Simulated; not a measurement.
Consider the redistribution: `[OH][Sn][O][SiH3]` + `Cl[CH2][ZnH]` → `[SiH3][O][Sn][Cl]` + `O[CH2][ZnH]`.

Program: an electronic-structure code. Geometries: PBE0-D4/def2-TZVP. ΔE: electronic, gas phase. CCSD(T)/CBS adds triple-zeta CCSD(T) − MP2 to the extrapolated MP2 energy (def2 sets, frozen cores). Functionals use def2-TZVPP. def2 core potentials past Kr. For Sn outer-core shells are correlated without core-valence functions, which leaves a few kJ/mol of doubt a bond. Scalar relativity is left out up to krypton. One conformer a species, not always the lowest.

```
             level  ΔE (kcal/mol)
            PBE-D4           -4.0
         revPBE-D4           -3.8
        r2SCANh-D4           -3.6
           ωB97M-V           -3.1
            B2PLYP           -2.8
RPA@PBE/def2-TZVPP           -2.0
     HF/def2-TZVPP           -5.6
SCS-MP2/def2-QZVPP           -1.5
```

(1) What does CCSD(T)/CBS give? (An estimate is asked.)

Largest T1 diagnostic among the species: 0.016.

## Answers

(1) The program gave: -1.8 kcal/mol. The listed levels differ from it by -2.2, -2.0, -1.8, -1.3, -1.0, -0.2, -3.8, 0.3 kcal/mol.

Leaving LDA and LC-ωPBE aside and taking each functional with its dispersion term where it has one, the values, not all of them listed here, spread over 2.2 kcal/mol, from BHLYP-D4 to B2PLYP. In def2-TZVPP, CCSD(T) changes the Hartree–Fock value by +3.5 kcal/mol (the triples alone add +0.6 kcal/mol) and MP2 by +4.3 kcal/mol. At CCSD(T), def2-SVP lies −4.6 kcal/mol from the extrapolated value and def2-TZVPP −0.3 kcal/mol.

Wall-clock times of runs on species here (6 to 8 atoms): revPBE-D4/def2-TZVPP single point (4 runs), 1.3 to 3.1 s each; BHLYP-D4/def2-TZVPP single point (4 runs), 1.9 to 5.5 s each; wB97M-V/def2-TZVPP single point (4 runs), 6.5 to 20 s each; CCSD(T)/def2-TZVPP single point (2 runs), 70 s to 2.9 min each. They ran on 2 to 4 threads of Arm Neoverse V1 or Arm Neoverse V2 (where recorded). Some hosts were shared with other jobs. The program was a development build.
